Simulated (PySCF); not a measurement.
# Mayer bond orders and bond lengths

Species: phenyldichloroborane, C6H5BCl2.
Atom-mapped SMILES: `[Cl:1][B:2]([Cl:3])[c:4]1[cH:5][cH:6][cH:7][cH:8][cH:9]1` (hydrogens: H10 on C5; H11 on C6; H12 on C7; H13 on C8; H14 on C9)

Geometry (PBE0-D3(BJ)/def2-TZVP, Å), atoms numbered from 1 in this order:
```
atom  x, y, z in Å
Cl1    3.085   -0.610   -1.830
B2     2.310    0.380   -0.607
Cl3    3.285    1.636    0.131
C4     0.840    0.158   -0.203
C5     0.232    0.958    0.773
C6    -1.088    0.761    1.137
C7    -1.829   -0.245    0.532
C8    -1.248   -1.051   -0.438
C9     0.072   -0.850   -0.800
H10    0.809    1.744    1.247
H11   -1.542    1.390    1.894
H12   -2.864   -0.400    0.816
H13   -1.827   -1.836   -0.910
H14    0.523   -1.481   -1.557
```

Bond orders from the PBE0/pcSseg-2 density (PySCF). Geometry: PBE0-D3(BJ)/def2-TZVP; no solvent, vibrations or thermal averaging.

(1) Where do the orders between heavy atoms depart from those drawn in the SMILES?

(2) Set the Mayer orders of the bonds beside their lengths.

## Answers

(1) The largest departure is 0.166, at Cl1–B2 (drawn single, 1.166) and B2–Cl3 (drawn single, 1.166), counting aromatic bonds as 1.5. Drawn single, order above 1.12: Cl1–B2 (1.166), B2–Cl3 (1.166) and B2–C4 (1.136). The bonds drawn aromatic range from 1.34 to 1.45.

(2) 
| bond | drawn as | length (Å) | Mayer order |
| --- | --- | --- | --- |
| Cl1–B2 | single | 1.753 | 1.166 |
| B2–Cl3 | single | 1.753 | 1.166 |
| B2–C4 | single | 1.541 | 1.136 |
| C4–C5 | aromatic | 1.401 | 1.345 |
| C5–C6 | aromatic | 1.383 | 1.449 |
| C6–C7 | aromatic | 1.388 | 1.406 |
| C7–C8 | aromatic | 1.388 | 1.406 |
| C8–C9 | aromatic | 1.383 | 1.449 |
| C9–C4 | aromatic | 1.401 | 1.345 |
| C5–H10 | single | 1.084 | 1.025 |
| C6–H11 | single | 1.084 | 1.026 |
| C7–H12 | single | 1.084 | 1.011 |
| C8–H13 | single | 1.084 | 1.026 |
| C9–H14 | single | 1.084 | 1.025 |

By pair of heavy elements: B–Cl: all 2 within 0.02 of one another (1.166 to 1.166). C–C: lowest C4–C5 and C9–C4 (1.345, 1.401 Å), highest C5–C6 and C8–C9 (1.449, 1.383 Å). Bonds named together lie within 0.004.

**Question.** Sum the orders of all bonds at each heavy atom with more than one neighbour and set the sums beside the valence in the SMILES.

**Answer.** B2 3.468 (drawn 3), C4 3.826 (drawn 4), C5 3.819 (drawn 4), C6 3.881 (drawn 4), C7 3.823 (drawn 4), C8 3.881 (drawn 4), C9 3.819 (drawn 4). Orders between atoms that aren't bonded are not in these sums.

Mayer orders depend on the basis set.

Timing: the PBE0/pcSseg-2 NMR shielding run behind this (14 atoms in its input) took 2.8 min (wall time) on 2 threads of Intel Xeon at 2.5 GHz, with a peak memory of 2.8 GiB. The host was shared with other jobs, which can slow a run.
